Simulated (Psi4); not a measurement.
Input for Psi4 (neutral SeCl4 at the geometry of its anion from GFN2-xTB, not relaxed for the neutral molecule):
```
memory 2 GB

molecule mol {
0 1
  Se    0.027561   -0.034455    0.547568
  Cl    0.925975   -1.150438   -1.022558
  Cl    1.878870    1.387565    0.606973
  Cl   -1.102224    1.370333   -1.285446
  Cl   -1.757745   -1.538548    0.605896
}

set basis 6-31g*
set reference rks

energy('tpss')
print_variables()
```

**Question.** What number of basis functions does TPSS/6-31G* in Psi4 give?

**Answer.** 111

**Question.** What dipole moment does TPSS/6-31G* give?

**Answer.** 1.75 D

**Question.** Predict the nuclear repulsion energy from TPSS/6-31G*.

**Answer.** 788.0308 Eh

**Question.** What is the computed total energy (TPSS/6-31G*)?

**Answer.** -4241.9721 Eh
